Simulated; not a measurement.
`C[SiH2][NH][ZnH]` + H₂O → `C[SiH2]O` + `[NH2][ZnH]` at 600 K and 1 bar (formal hydrolysis of the Si–N bond).

Calculated with an electronic-structure code (gas phase, PBE0-D4/def2-TZVP geometries, no zero-point term in ΔE). CCSD(T)/CBS is the MP2 limit (def2-TZVPP, def2-QZVPP) plus CCSD(T) − MP2 in def2-TZVPP, frozen cores. This one scheme is used for every species. Scalar relativity is left out up to krypton. Each species was taken in one conformer, which may not be the lowest.

| species | CCSD(T)/CBS energy (Eh) | H − E (kJ/mol) | S (J/(mol·K)) |
| --- | --- | --- | --- |
| `C[SiH2][NH][ZnH]` | -2164.46335 | 263.6 | 454.8 |
| H₂O | -76.37941 | 76.8 | 212.8 |
| `C[SiH2]O` | -405.96945 | 226.2 | 370.0 |
| `[NH2][ZnH]` | -1834.88092 | 113.5 | 307.4 |

H − E and S are ideal-gas, rigid-rotor, harmonic terms from PBE0-D4/def2-TZVP, for one conformer and one mirror image of each species. 1 Eh = 2625.50 kJ/mol, R = 8.31446 J/(mol·K).

Problem. By hand: ΔE, ΔH, ΔS and ΔG.

Solution. ΔE = (-405.96945) + (-1834.88092) − (-2164.46335) − (-76.37941) = -0.00761 Eh = -20.0 kJ/mol. Δ(H − E) = 226.2 + 113.5 − 263.6 − 76.8 = -0.7, so ΔH = -20.7 kJ/mol. ΔS = 370.0 + 307.4 − 454.8 − 212.8 = 9.8 J/(mol·K). ΔG = -20.7 − 600 × (9.8)/1000 = -26.6 kJ/mol.

Problem. By hand: the equilibrium constant, and the temperature at which ΔG would vanish if ΔH and ΔS stayed fixed.

Solution. log₁₀ K = −ΔG/(RT ln 10) = 2.3. ΔH and −TΔS have one sign here, so there is no such temperature.

The number of gas molecules stays the same, so ΔS is small and ΔH decides. A doubt of 5 kJ/mol in ΔE shifts log₁₀ K by 0.4 here. Other conformers and mirror images would add mixing entropy, several J/(mol·K) or more a flexible species. Modes under 60 cm⁻¹, often nearly free rotors, make the harmonic entropy too high. These are equilibria of isolated gas molecules and say nothing of rates. Largest T1 diagnostic: 0.016 (customary marks: 0.02 for closed shells, 0.045 for open ones).

ΔS is within the doubt of such terms, so its sign, and with it that verdict, could turn.

Wall-clock times of runs on species here (3 to 11 atoms): PBE0-D4/def2-TZVPP single point (4 runs), 0.2 to 2.9 s each on 2 to 4 threads; CCSD(T)/def2-QZVPP single point (2 runs), 1.4 to 12 s each on 2 threads, plus one NVIDIA H100 GPU for one of the runs; PBE0-D4/def2-TZVP relaxation (4 runs), 0.8 to 52 s each on 2 to 4 threads; CCSD(T)/def2-TZVPP single point (2 runs), 0.3 to 56 s each on 2 threads; PBE0-D4/def2-TZVP vibrational analysis (4 runs), 0.8 s to 2.6 min each on 2 to 4 threads. The processor was Intel Xeon Platinum 8488C (where recorded). Some hosts and some GPUs were shared, so the times are rough. The program was a development build.
